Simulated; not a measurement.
`CC(C)(C)[O][Hf]([F])([F])[F]` and `CC(C)COC(C)(C)C` differ in one atom or group.

PBE0-D4/def2-TZVP geometries, multiplicity 1. Each molecule was computed in one conformer, which needn't be the lowest.

Elements past krypton have def2 core potentials.

```csv
property,`CC(C)(C)[O][Hf]([F])([F])[F]`
LUMO energy (PBE/def2-TZVPP) / eV,-1.13
HOMO–LUMO gap (PBE0/def2-TZVPP) / eV,8.40
HOMO–LUMO gap (B3LYP/def2-TZVPP) / eV,7.86
size of the dipole moment (B3LYP/def2-TZVPP) / D,3.32
LUMO energy (ωB97M-V/def2-TZVPP) / eV,0.75
size of the dipole moment (ωB97M-V/def2-TZVPP) / D,3.22
```

**Question.** Give the same properties after the change, and the shifts. (Best estimate.)

**Answer.** The calculation gave: 
| property | `CC(C)COC(C)(C)C` | shift |
| --- | --- | --- |
| LUMO energy (PBE/def2-TZVPP) / eV | 0.26 | 1.39 |
| HOMO–LUMO gap (PBE0/def2-TZVPP) / eV | 8.23 | -0.17 |
| HOMO–LUMO gap (B3LYP/def2-TZVPP) / eV | 7.68 | -0.18 |
| size of the dipole moment (B3LYP/def2-TZVPP) / D | 1.03 | -2.29 |
| LUMO energy (ωB97M-V/def2-TZVPP) / eV | 2.43 | 1.68 |
| size of the dipole moment (ωB97M-V/def2-TZVPP) / D | 1.04 | -2.18 |

With PBE0 the HOMO rises by 1.64 eV and the LUMO rises by 1.46 eV, so the gap narrows by about 0.18 eV. PBE moves the HOMO by 1.69 eV and ωB97M-V by 1.57 eV. Dipoles are sizes alone; their direction can turn.

Positive LUMOs are unbound, so they and the gaps depend on the basis.

B3LYP here is the variant with VWN-RPA as its local correlation; programs differ in this.

Wall times of runs on species here (18 to 27 atoms): B97M-V/def2-TZVPP single point (2 runs), 3.3 to 6 s each; PBE0-D4/def2-TZVPP single point (2 runs), 3.2 to 8.5 s each; wB97M-V/def2-TZVPP single point (2 runs), 5.5 to 9 s each; PBE0-D4/def2-TZVP relaxation (2 runs), 22 to 27 s each. They ran on one NVIDIA H100 GPU, with 4 threads of AMD EPYC 7R13. The hosts and some GPUs were shared, so the times are rough. The program was a development build.
